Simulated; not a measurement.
Series: H-ended zinc-blende SiC [110] rods of face-fused cages. Gas-phase values, no solvent. Each species was relaxed from one start; no search for lower structures was made at this level.

Computed with PBE-D3(BJ)/def2-SVP. All candidates: neutral, multiplicity 1.

```json
{
  "HOMO": "-5.69 eV",
  "dipole_moment": "7.59 D",
  "vertical ionisation energy (Delta-SCF)": "6.97 eV"
}
```

Problem. Identify which member has these values.
A) C23Si23H52 rod of 10 cages
B) C15Si15H36 rod of 6 cages
C) C7Si7H20 rod of 2 cages
D) C19Si19H44 rod of 8 cages

Solution. A, C23Si23H52 rod of 10 cages. The others give C15Si15H36 rod of 6 cages: -5.89 eV, 4.58 D, 7.40 eV; C19Si19H44 rod of 8 cages: -5.77 eV, 6.08 D, 7.16 eV; C7Si7H20 rod of 2 cages: -6.37 eV, 1.74 D, 8.35 eV
